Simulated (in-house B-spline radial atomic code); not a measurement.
RPA and G0W0 for the actinium ion Ac⁶⁺, [Xe] 4f14 5d10 6s2 6p3, highest spin, as one setting changes: the highest l of the empty states. Start: PBE. A dash marks a level of low quasi-particle weight. Computed with an all-electron radial atomic-structure program (B-spline basis): all electrons, scalar-relativistic (spin-free one-electron X2C), finite nucleus, each spin shell either full or empty, empty states to the listed l with an (l + 1/2)⁻⁴ tail; G0W0 by contour deformation at full frequency.

Without the two-electron picture change, the correlation of inner shells comes somewhat too large for so heavy an element.

Spin-orbit coupling, left out, splits p levels strongly here.

```json
{"highest l of the empty states": "5", "RPA summed (Eh)": "-6.5374", "RPA extrapolated (Eh)": "-7.7055", "G0W0 level (eV)": "6p up -84.47"}
{"highest l of the empty states": "6", "RPA summed (Eh)": "-6.9672", "RPA extrapolated (Eh)": "-7.7052", "G0W0 level (eV)": "6p up -84.47"}
{"highest l of the empty states": "7", "RPA summed (Eh)": "-7.201", "RPA extrapolated (Eh)": "-7.679", "G0W0 level (eV)": "6p up -84.46"}
{"highest l of the empty states": "8", "RPA summed (Eh)": "?", "RPA extrapolated (Eh)": "?", "G0W0 level (eV)": "?"}
{"highest l of the empty states": "9", "RPA summed (Eh)": "-7.4133", "RPA extrapolated (Eh)": "-7.6268", "G0W0 level (eV)": "6p up -84.45"}
{"highest l of the empty states": "10", "RPA summed (Eh)": "?", "RPA extrapolated (Eh)": "?", "G0W0 level (eV)": "?"}
{"highest l of the empty states": "11", "RPA summed (Eh)": "-7.4937", "RPA extrapolated (Eh)": "-7.5995", "G0W0 level (eV)": "6p up -84.44"}
```

**Question.** What belongs in the row for 8?

**Answer.** RPA summed (Eh): -7.3343; RPA extrapolated (Eh): -7.6505; G0W0 level (eV): 6p up -84.45.

**Question.** What belongs in the row for 10?

**Answer.** RPA summed (Eh): -7.4623; RPA extrapolated (Eh): -7.6107; G0W0 level (eV): 6p up -84.44.

Cost: 7 timed runs behind this took 10 to 19 s of wall time each (median 14 s), on one thread (processor not recorded).
